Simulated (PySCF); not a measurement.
## What settings do to a single point of [Dy(NH3)4]3+

The sound run of [Dy(NH3)4]3+ (singlet in the valence; each metal's 4f electrons, 9 of them, lie in its core potential, out of spins and levels; a saddle point, relaxed within its symmetry) uses PySCF 2.14.0, RKS PBE0, Dy lcecp-1-SVP with ECP55, N def2-SVP, H def2-SVP; non-relativistic Hamiltonian with scalar-relativistic core potentials where named; density fitting; no spin-orbit coupling, grid (50, 194), threshold 1e-8 Eh and 55 cycles, at the relaxed geometry:

```xyz
17

Dy    0.0000    0.0000    0.0053
N     1.4053    1.4053    1.4024
H     1.2855    1.2855    2.4228
H     2.4247    1.2818    1.2769
H     1.2818    2.4247    1.2769
N    -1.4053   -1.4053    1.4024
H    -1.2855   -1.2855    2.4228
H    -2.4247   -1.2818    1.2769
H    -1.2818   -2.4247    1.2769
N     1.4020   -1.4020   -1.4014
H     2.0415   -2.0415   -0.8991
H     0.8971   -2.0396   -2.0406
H     2.0396   -0.8971   -2.0406
N    -1.4020    1.4020   -1.4014
H    -2.0415    2.0415   -0.8991
H    -0.8971    2.0396   -2.0406
H    -2.0396    0.8971   -2.0406
```

There Dy1 has a Mulliken charge of 1.59 e and the dipole about the centre of mass is 0.01 D. Each run below changes one thing and starts from free metal ions and neutral atoms unless it says otherwise; with 55 cycles, smearing, a level shift and second-order steps follow where DIIS fails, and their cycles count. Energy shifts count from the sound run. On f atoms grids over 110 angular points are at least (60, 302).

```tsv
change	outcome	cycles	energy shift (eV)	largest force component (eV/Å)	charge on Dy1 (e)	dipole about the centre of mass (D)
grid (15, 26)	converged	9	-1.73	1.64	1.63	0.03
start from a density of up to 30 smeared cycles (not counted)	converged	5	0.0000	0.01	1.59	0.01
all coordinates × 1.05	converged	9	0.81	1.83	1.62	0.02
spin (2S) set to 8, limit 88 cycles	converged	15	31.17	3.85	-1.09	1.31
```

Problem. How does the run with this change end: threshold 0.001?

Solution. outcome converged, cycles 5, energy shift (eV) 0.0000, largest force component (eV/Å) 0.01, charge on Dy1 (e) 1.59, dipole about the centre of mass (D) 0.02.

Unsound on purpose, so not properties of the compound: grid (15, 26); spin (2S) set to 8, limit 88 cycles.

Forces carry noise of the integration grid, about 0.01 to 0.03 eV/Å.

An lcecp potential fixes the number of 4f electrons, so in runs with it no electron can move into or out of that shell.

Time and hardware: 7 timed runs behind this (inputs of 17 atoms) took 3.2 to 32 s of wall time each (median 5.2 s), on 4 threads of Arm Neoverse V2. The hosts were shared, so the times are rough.
